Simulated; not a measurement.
Task: Species: Lr XLIII. Configuration: [Kr] 4d10 4f14 5s1. Calculated with a radial shooting solver on a logarithmic mesh with Libxc functionals: scalar-relativistic Kohn-Sham, LDA (Slater exchange, VWN5 correlation), spin-polarised, spherical densities, finite nucleus; open shells are filled with parallel spins first (spin-orbit coupling, left out, can overturn this in heavy ions); Fermi nuclear charge, rms radius 5.95 fm (estimated from 0.836 A^(1/3) + 0.57 fm). Some entries of the table are withheld. Estimate them.

orbital  occ.  eigenvalue (eV)  <r^2> (bohr^2)  <r> (bohr)
1s up       1        -155201.0       0.0001871     0.01143
1s down     1        -155200.2       0.0001871     0.01143
2s up       1        -31605.11        0.002749     0.04792
2s down     1        -31604.69        0.002749     0.04792
2p up       3        -25367.71        0.002638     0.04632
2p down     3        -25367.33        0.002638     0.04632
3s up       1        -9356.508         0.01763      0.1239
3s down     1        -9356.112         0.01763      0.1239
3p up       3        -7664.515         0.01989      0.1308
3p down     3        -7664.124         0.01989      0.1308
3d up       5        -6452.292         0.01672      0.1197
3d down     5        -6451.908         0.01672      0.1197
4s up       1        -3568.299         0.07796      0.2629
4s down     1        -3567.638         0.07792      0.2629
4p up       3        -3008.444             (1)      0.2868
4p down     3        -3007.612             (2)      0.2867
4d up       5        -2541.031         0.09855      0.2933
4d down     5        -2540.064         0.09842      0.2931
4f up       7        -2086.155         0.08817      0.2773
4f down     7        -2085.238         0.08800      0.2771
5s up       1        -1809.200          0.2670      0.4894
5s down     0        -1805.033          0.2666      0.4890

Result: 
(1) 4p up <r^2> (bohr^2): 0.09323
(2) 4p down <r^2> (bohr^2): 0.09315

The run behind this took 0.28 s on one thread (processor not recorded).
